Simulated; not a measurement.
## A barrier at the coupled-cluster level

Start structure (ZnH3ClF2, singlet), relaxed at PBE0-D4/def2-TZVP:

Zn1  (-0.665, -0.215, -1.085)
H2  (0.897, -0.267, -1.088)
Cl3  (-2.654, -0.300, -1.770)
H4  (0.067, 0.306, 1.412)
F5  (-0.840, 0.273, 1.129)
H6  (1.543, 0.002, 0.238)
F7  (1.653, 0.201, 1.164)
(Å)

The step: ZnHCl ([Cl][ZnH]) + HF + HF → ZnClF + HF + H₂; bonds formed: Zn1–F5, H2–H6, H4–F7; bonds broken: Zn1–H2, H4–F5, H6–F7. Program: an electronic-structure code. Basis: def2-TZVPP and def2-QZVPP. Cores are frozen in the correlated methods. The 3s and 3p shells of Cu and Zn are frozen; filled d shells are correlated. Extrapolation: Hartree–Fock as exp(−7.88 √X), correlation as X^−2.97. Energies below are by CCSD(T) at an estimated basis limit (MP2 extrapolated from triple and quadruple zeta, plus CCSD(T) − MP2 in triple zeta).

Task: What are the electronic barrier and the energy of the step, from the start structure to the end structure? (An estimate is asked for; the value comes from the calculation.)

Result: The calculation gives: Barrier 45.4 kJ/mol; step energy -29.8 kJ/mol (downhill); reverse barrier, their difference, 75.2 kJ/mol. Barrier and step energy count from the start structure, the reverse barrier from the end structure.

The saddle point: One imaginary mode of 934i cm⁻¹.
```tsv
pair	start (Å)	saddle (Å)	end (Å)
Zn1–F5	2.27	1.95	1.78
H2–H6	1.50	0.96	0.76
H4–F7	1.61	1.14	0.94
Zn1–H2	1.56	1.71	2.26
H4–F5	0.95	1.14	1.60
H6–F7	0.95	1.24	2.24
```

Zero-point energy (harmonic, PBE0-D4): ZPE is 84.8 kJ/mol at the start and 73.9 kJ/mol at the saddle, so the barrier goes from 45.4 to 34.5 kJ/mol.

The T1 diagnostic stays at or below 0.014.

Labels in which every atom is bracketed show which atoms are joined, not bond orders.

For scale, one of the runs: CCSD(T)/def2-TZVPP, 210 basis functions, launched by `dft run in.yaml --threads 8 --pin off --events-out ev --progress --plain --max-ram 19148MiB`. The run took 28 s on 8 CPU threads of an Intel Xeon Platinum 8488C (shared host), with 3 GiB of host memory at its peak.
